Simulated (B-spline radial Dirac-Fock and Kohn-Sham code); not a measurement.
**Scattering functions of Fm⁵¹⁺**

System: fermium as Fm⁵¹⁺, 1s2 2s2 2p6 3s2 3p6 3d10 4s2 4p6 4d10 4f3.

The computed values come from a radial finite-basis atomic code: relativistic Hartree-Fock (Dirac-Fock) wave functions, averaged over the configuration. f₀ is the Fourier transform of the spherical electron density, S the Waller-Hartree incoherent function, and s = sin θ/λ. The electron scattering factor follows from the Mott-Bethe formula f_e = 0.023934 Å⁻¹·(Z − f₀)/s².

| s (Å⁻¹) | f₀ | S | f_e (Å) |
| --- | --- | --- | --- |
| 0 | 49.000 | 0.000 | – |
| 0.05 | 48.959 | 0.032 | 488.651 |
| 0.1 | 48.834 | 0.129 | 122.460 |
| 0.15 | 48.629 | 0.288 | 54.646 |
| 0.2 | 48.343 | 0.509 | 30.909 |
| 0.25 | 47.979 | 0.789 | 19.921 |
| 0.3 | 47.539 | 1.124 | 13.951 |
| 0.35 | 47.028 | 1.511 | 10.350 |
| 0.4 | 46.449 | 1.946 | 8.011 |
| 0.45 | 45.806 | 2.424 | 6.405 |
| 0.5 | 45.103 | 2.941 | 5.256 |
| 0.6 | 43.539 | 4.072 | 3.754 |
| 0.7 | 41.800 | 5.299 | 2.843 |
| 0.8 | 39.931 | 6.588 | 2.246 |
| 0.9 | 37.975 | 7.905 | 1.833 |
| 1 | 35.978 | 9.224 | 1.532 |
| 1.1 | 33.979 | 10.527 | 1.306 |
| 1.2 | 32.014 | 11.800 | 1.130 |
| 1.4 | 28.306 | 14.226 | 0.875 |
| 1.6 | 25.029 | 16.485 | 0.701 |
| 1.8 | 22.264 | 18.588 | 0.574 |
| 2 | 20.015 | 20.553 | 0.479 |
| 2.5 | 16.212 | 24.904 | 0.321 |
| 3 | 13.908 | 28.438 | 0.229 |
| 3.5 | 12.093 | 31.216 | 0.172 |
| 4 | 10.408 | 33.419 | 0.134 |
| 5 | 7.591 | 36.750 | 0.088 |
| 6 | 5.876 | 39.219 | 0.063 |

f₀ starts at the number of electrons, 49, and has fallen to half at s ≈ 1.64 Å⁻¹. The sum of ⟨r²⟩ over the electrons is 2.253 bohr². For an ion f_e diverges as s goes to zero, because of the net charge.
